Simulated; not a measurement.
`BN(CC)C(C)(C)C` → `CC(C)B(N)C(C)C`  (isomerisation)

Isolated molecules relaxed with PBE0-D4/def2-TZVP; ΔE leaves out vibrations. CCSD(T)/CBS adds triple-zeta CCSD(T) − MP2 to the extrapolated MP2 energy (def2 sets, frozen cores). Functionals use def2-TZVPP. B3LYP here is the variant with VWN-RPA as its local correlation; programs differ in this. HSE06 is defined as in plane-wave codes. One conformer a species, not always the lowest.

```csv
level,ΔE (kcal/mol),difference from CCSD(T)/CBS
revPBE-D4,-23.8,-0.2
r2SCAN-D4,-25.4,-1.8
r2SCANh-D4,-25.6,-2.0
HSE06-D4,-25.8,-2.2
ωB97M-V,-24.4,-0.8
B2PLYP,-24.9,-1.3
BLYP,-26.3,-2.7
PBE0,-26.5,-2.9
B3LYP,-26.3,-2.7
SCS-MP2/def2-QZVPP,-23.2,0.4
CCSD(T)/CBS,-23.6,0
```

Largest T1 diagnostic among the species: 0.011.

At CCSD(T), def2-SVP lies +3.6 kcal/mol from the extrapolated value and def2-TZVPP +0.5 kcal/mol. Leaving LDA and LC-ωPBE aside and taking each functional with its dispersion term where it has one, the values, not all of them listed here, spread over 2.6 kcal/mol, from B97M-V to ωB97X-V. LDA lies +4.6 kcal/mol from PBE without D4.

CCSD(T)/CBS has its own doubt, a few kJ/mol and more with outer-core shells, so smaller differences from it don't rank the levels.

Wall-clock times of runs on species here (24 atoms): CCSD(T)/def2-SVP single point (2 runs), 2.7 to 4 s each; CCSD(T)/def2-TZVPP single point (2 runs), 26 to 43 s each. They ran on one NVIDIA H100 GPU, with 4 threads of AMD EPYC 7R13. The hosts and some GPUs were shared, and the program was a development build.
